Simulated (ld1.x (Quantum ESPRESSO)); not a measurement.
Building the RRKJ potential for N (Z = 7) (LDA (PZ), non-relativistic).

The input file (ld1.x (Quantum ESPRESSO) 7.5):

```
&input
   title='N', zed=7., rel=0, dft='PZ', iswitch=3,
   config='[He] 2s2 2p3 3d-2',
   nld=3, rlderiv=2.35, eminld=-3.0, emaxld=5.0, deld=0.02
 /
 &inputp
   pseudotype=2, tm=.false., lloc=0,
   nlcc=.true., rcore=0.40,
   file_pseudopw='N.UPF', file_wfcaegen='ae.wfc', file_wfcncgen='nc.wfc', file_beta='beta', file_chi='chi'
 /
3
2P  2  1   3.00   0.00  2.15  2.15  0.0
3D  3  2  -2.00   0.30  1.90  1.90  0.0
2S  1  0   2.00   0.00  0.90  0.90  0.0
 &test
   configts(1)='2s2 2p3'
 /
```

Command:

```bash
ld1.x < N.in > N.out
```

Resulting log (shortened: banner, matrices, multipoles, cross overlaps and the repeated all-electron block are left out):

```
Program LD1 v.7.5
     --------------------------- All-electron run ----------------------------

     N

     atomic number is  7.00
     dft =PZ   lsd =0 sic =0 latt =0  beta=0.20 tr2=1.0E-14
     Exchange-correlation= PZ
                           (   1   1   0   0   0   0   0)
     mesh =1085 r(mesh) =  99.89202 a.u. xmin = -7.00 dx = 0.01250
     1 Ry =  13.60569312 eV

     n l     nl                  e(Ry)          e(Ha)          e(eV)
     1 0     1S 1( 2.00)       -28.0241       -14.0120      -381.2867
     2 0     2S 1( 2.00)        -1.3522        -0.6761       -18.3982
     2 1     2P 1( 3.00)        -0.5326        -0.2663        -7.2467

     final scf error:  7.5E-15 reached in  17 iterations

     Etot =    -108.045008 Ry,     -54.022504 Ha,   -1470.027222 eV

     Ekin =     107.455687 Ry,      53.727844 Ha,    1462.009102 eV
     Encl =    -254.816045 Ry,    -127.408023 Ha,   -3466.948913 eV
     Eh   =      51.589595 Ry,      25.794798 Ha,     701.912204 eV
     Exc  =     -12.274245 Ry,      -6.137123 Ha,    -166.999615 eV

     normalization and overlap integrals

     s(1S/1S) =  1.000000  <r> =   0.2314  <r2> =    0.0724  r(max) =   0.1502
     s(2S/2S) =  1.000000  <r> =   1.3302  <r2> =    2.1523  r(max) =   1.0167
     s(2P/2P) =  1.000000  <r> =   1.4814  <r2> =    2.9055  r(max) =   0.9671

     ------------------------ End of All-electron run ------------------------

     --------------------- Generating NC pseudopotential ---------------------

      Generating local pot.: lloc=0, matching radius rcloc =   0.9000

      Computing core charge for nlcc:

       r > 0.40 : true rho core
       r < 0.40 : rho core = a sin(br)/r    a=   8.60  b=   6.37

      Integrated core pseudo-charge :   0.79

      Wfc   2P  rcut= 2.126  Estimated cut-off energy=       39.53 Ry
      This function has    0 nodes for 0 < r <    2.126

      Wfc   3D  rcut= 1.923  Estimated cut-off energy=       59.91 Ry
      This function has    0 nodes for 0 < r <    1.923

     ------------------- End of pseudopotential generation -------------------

     Computing logarithmic derivative in   2.36401
     Computing logarithmic derivative in   2.36401
     Computing the partial wave expansion
       no projector for channel:   0
     R is outside the sphere for l=    1 j= 0.00
     R is outside the sphere for l=    2 j= 0.00

     ---------------------- Testing the pseudopotential ----------------------

     N

     atomic number is  7.00   valence charge is  5.00
     dft =PZ   lsd =0 sic =0 latt =0  beta=0.20 tr2=1.0E-14
     mesh =1085 r(mesh) =  99.89202 xmin = -7.00 dx = 0.01250

     n l     nl             e AE (Ry)        e PS (Ry)    De AE-PS (Ry)
     1 0     2S   1( 2.00)       -1.35224       -1.35224        0.00000
     2 1     2P   1( 3.00)       -0.53262       -0.53262        0.00000

     eps = 1.0E-15  iter = 18

     Etot =    -108.045008 Ry,     -54.022504 Ha,   -1470.027222 eV
     Etotps =   -20.377586 Ry,     -10.188793 Ha,    -277.251178 eV

     Ekin =      10.943630 Ry,       5.471815 Ha,     148.895675 eV
     Encl =     -38.190384 Ry,     -19.095192 Ha,    -519.606640 eV
     Ehrt =      15.863688 Ry,       7.931844 Ha,     215.836465 eV
     Ecxc =      -5.912406 Ry,      -2.956203 Ha,     -80.442384 eV
     (Ecc =      -1.449817 Ry,      -0.724908 Ha,     -19.725763 eV)
     Epseu=      -3.082114 Ry,      -1.541057 Ha,     -41.934294 eV

     ---------------------- End of pseudopotential test ----------------------
```

Generation and configuration tests took about 1.9 s on one core of a shared server CPU.

Transferability test of the new file with ld1.x, input:

```
&input
   title='N', zed=7., rel=0, dft='PZ', iswitch=2,
   config='[He] 2s2 2p3 3d-2'
 /
 &test
   file_pseudo='N.UPF', nconf=10,
   configts(1)='2s2 2p3',
   configts(2)='2s2 2p2',
   configts(3)='2s2 2p1',
   configts(4)='2s2 2p0',
   configts(5)='2s1 2p0',
   configts(6)='2s1 2p3',
   configts(7)='2s2 2p2.5',
   configts(8)='2s2 2p3.3',
   configts(9)='2s2 2p3', lsdts(9)=1,
   configts(10)='2s2 2p2', lsdts(10)=1
 /
```

```bash
ld1.x < N.test.in > N.test.out
```

Pseudopotential blocks of its output, shortened (energy terms left out; the distinct warnings before each block abridged to one line each):

```
     ---------------------- Testing the pseudopotential ----------------------

     n l     nl             e AE (Ry)        e PS (Ry)    De AE-PS (Ry)
     1 0     2S   1( 2.00)       -1.35224       -1.35224        0.00000
     2 1     2P   1( 3.00)       -0.53262       -0.53262       -0.00000

     eps = 5.8E-15  iter =  9

     Etot =    -108.045008 Ry,     -54.022504 Ha,   -1470.027222 eV
     Etotps =   -20.377586 Ry,     -10.188793 Ha,    -277.251181 eV

     ---------------------- End of pseudopotential test ----------------------

          ---------------------- Testing the pseudopotential ----------------------

     n l     nl             e AE (Ry)        e PS (Ry)    De AE-PS (Ry)
     1 0     2S   1( 2.00)       -2.36828       -2.36612       -0.00216
     2 1     2P   1( 2.00)       -1.53037       -1.51336       -0.01701  !

     eps = 1.5E-15  iter =  9

     Etot =    -107.035333 Ry,     -53.517666 Ha,   -1456.289892 eV
     Etotps =   -19.373732 Ry,      -9.686866 Ha,    -263.593056 eV
     dEtot_ae =       1.009675 Ry
     dEtot_ps =       1.003854 Ry,   Delta E=       0.005821 Ry

     ---------------------- End of pseudopotential test ----------------------

          ---------------------- Testing the pseudopotential ----------------------

     n l     nl             e AE (Ry)        e PS (Ry)    De AE-PS (Ry)
     1 0     2S   1( 2.00)       -3.59105       -3.56091       -0.03014  !
     2 1     2P   1( 1.00)       -2.76494       -2.68351       -0.08143  !

     eps = 3.0E-15  iter =  7

     Etot =    -104.905715 Ry,     -52.452858 Ha,   -1427.314971 eV
     Etotps =   -17.288178 Ry,      -8.644089 Ha,    -235.217641 eV
     dEtot_ae =       3.139293 Ry
     dEtot_ps =       3.089408 Ry,   Delta E=       0.049884 Ry

     ---------------------- End of pseudopotential test ----------------------

          Warning: n=2, l=1 expected 0 nodes, found 1
     ---------------------- Testing the pseudopotential ----------------------

     n l     nl             e AE (Ry)        e PS (Ry)    De AE-PS (Ry)
     1 0     2S   1( 2.00)       -4.97936       -4.87665       -0.10271  !
     2 1     2P   1( 0.00)       -4.19873       -3.97877       -0.21996  !

     eps = 8.4E-16  iter = 10

     Etot =    -101.438995 Ry,     -50.719498 Ha,   -1380.147841 eV
     Etotps =   -13.965064 Ry,      -6.982532 Ha,    -190.004381 eV
     dEtot_ae =       6.606013 Ry
     dEtot_ps =       6.412521 Ry,   Delta E=       0.193491 Ry

     ---------------------- End of pseudopotential test ----------------------

          ---------------------- Testing the pseudopotential ----------------------

     n l     nl             e AE (Ry)        e PS (Ry)    De AE-PS (Ry)
     1 0     2S   1( 1.00)       -6.40652       -6.27697       -0.12955  !
     2 1     2P   1( 0.00)       -5.69347       -5.35632       -0.33716  !

     eps = 3.5E-15  iter =  5

     Etot =     -95.748398 Ry,     -47.874199 Ha,   -1302.723318 eV
     Etotps =    -8.390470 Ry,      -4.195235 Ha,    -114.158154 eV
     dEtot_ae =      12.296610 Ry
     dEtot_ps =      11.987116 Ry,   Delta E=       0.309494 Ry

     ---------------------- End of pseudopotential test ----------------------

          ---------------------- Testing the pseudopotential ----------------------

     n l     nl             e AE (Ry)        e PS (Ry)    De AE-PS (Ry)
     1 0     2S   1( 1.00)       -2.37620       -2.39591        0.01971  !
     2 1     2P   1( 3.00)       -1.53545       -1.54112        0.00567  !

     eps = 8.1E-18  iter =  9

     Etot =    -106.196011 Ry,     -53.098006 Ha,   -1444.870341 eV
     Etotps =   -18.519955 Ry,      -9.259978 Ha,    -251.976827 eV
     dEtot_ae =       1.848997 Ry
     dEtot_ps =       1.857631 Ry,   Delta E=      -0.008634 Ry

     ---------------------- End of pseudopotential test ----------------------

          ---------------------- Testing the pseudopotential ----------------------

     n l     nl             e AE (Ry)        e PS (Ry)    De AE-PS (Ry)
     1 0     2S   1( 2.00)       -1.83086       -1.83173        0.00087
     2 1     2P   1( 2.50)       -0.99882       -0.99435       -0.00447

     eps = 8.9E-17  iter =  9

     Etot =    -107.665064 Ry,     -53.832532 Ha,   -1464.857817 eV
     Etotps =   -19.998508 Ry,      -9.999254 Ha,    -272.093565 eV
     dEtot_ae =       0.379944 Ry
     dEtot_ps =       0.379078 Ry,   Delta E=       0.000866 Ry

     ---------------------- End of pseudopotential test ----------------------

          ---------------------- Testing the pseudopotential ----------------------

     n l     nl             e AE (Ry)        e PS (Ry)    De AE-PS (Ry)
     1 0     2S   1( 2.00)       -1.09880       -1.09749       -0.00131
     2 1     2P   1( 3.30)       -0.28901       -0.28940        0.00039

     eps = 1.9E-15  iter = 10

     Etot =    -108.167508 Ry,     -54.083754 Ha,   -1471.693918 eV
     Etotps =   -20.500168 Ry,     -10.250084 Ha,    -278.918999 eV
     dEtot_ae =      -0.122500 Ry
     dEtot_ps =      -0.122582 Ry,   Delta E=       0.000082 Ry

     ---------------------- End of pseudopotential test ----------------------

          ---------------------- Testing the pseudopotential ----------------------

     n l     nl             e AE (Ry)        e PS (Ry)    De AE-PS (Ry)
     1 0     2S   1( 1.00)       -1.43730       -1.44306        0.00576  !
     2 1     2P   1( 3.00)       -0.61368       -0.61693        0.00325
     1 0     2S   2( 1.00)       -1.13021       -1.12554       -0.00466
     2 1     2P   2( 0.00)       -0.32817       -0.32959        0.00142

     eps = 1.3E-15  iter = 12

     Etot =    -108.257628 Ry,     -54.128814 Ha,   -1472.920067 eV
     Etotps =   -20.589963 Ry,     -10.294982 Ha,    -280.140722 eV
     dEtot_ae =      -0.212620 Ry
     dEtot_ps =      -0.212377 Ry,   Delta E=      -0.000243 Ry

     ---------------------- End of pseudopotential test ----------------------

          ---------------------- Testing the pseudopotential ----------------------

     n l     nl             e AE (Ry)        e PS (Ry)    De AE-PS (Ry)
     1 0     2S   1( 1.00)       -2.45795       -2.46106        0.00311
     2 1     2P   1( 2.00)       -1.62132       -1.60530       -0.01602  !
     1 0     2S   2( 1.00)       -2.20802       -2.20351       -0.00451
     2 1     2P   2( 0.00)       -1.36945       -1.35764       -0.01181  !

     eps = 6.9E-17  iter = 12

     Etot =    -107.159447 Ry,     -53.579724 Ha,   -1457.978556 eV
     Etotps =   -19.495208 Ry,      -9.747604 Ha,    -265.245811 eV
     dEtot_ae =       0.885561 Ry
     dEtot_ps =       0.882378 Ry,   Delta E=       0.003182 Ry

     ---------------------- End of pseudopotential test ----------------------
```
